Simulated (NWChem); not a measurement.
Species: AlAsH3F3; SMILES of its parts [AsH3].[F][Al]([F])[F]

```xyz
8

Al     0.0000     0.0000     1.1478
F     -0.0408     1.6589     1.3885
F      1.4570    -0.7941     1.3885
F     -1.4162    -0.8648     1.3885
As     0.0000     0.0000    -1.4411
H      1.1306     0.6920    -2.1859
H     -1.1646     0.6331    -2.1859
H      0.0340    -1.3251    -2.1859
```
Atoms are numbered in this order, from 1.

Level: PBE-D3(BJ)/def2-SVP (NWChem), optimised geometry, unscaled harmonic frequencies. 

```
frequency (cm⁻¹)  IR intensity (km/mol)
----------------  ---------------------
50                                  0.4
50                                  0.4
88                                  0.0
158                                 9.6
224                                15.5
224                                15.5
323                               228.3
331                                 2.2
331                                 2.2
659                                45.5
883                                30.8
910                                96.5
910                                96.5
977                                12.1
977                                12.1
2218                               33.9
2244                               24.8
2244                               24.8
```

| Item | Result |
|---|---|
| zero-point energy | 19.7 kcal/mol |
| thermal correction to the enthalpy at 298.15 K (with zero-point energy) | 25.6 kcal/mol |
| heat capacity Cv | 25.5 cal/(mol K) |
| entropy at 298.15 K and 1 atm (symmetry number 3) | 92.0 cal/(mol K) |
| dipole moment | 5.20 D |

Rigid rotor and harmonic oscillator; modes under 100 cm⁻¹ make the entropy uncertain.
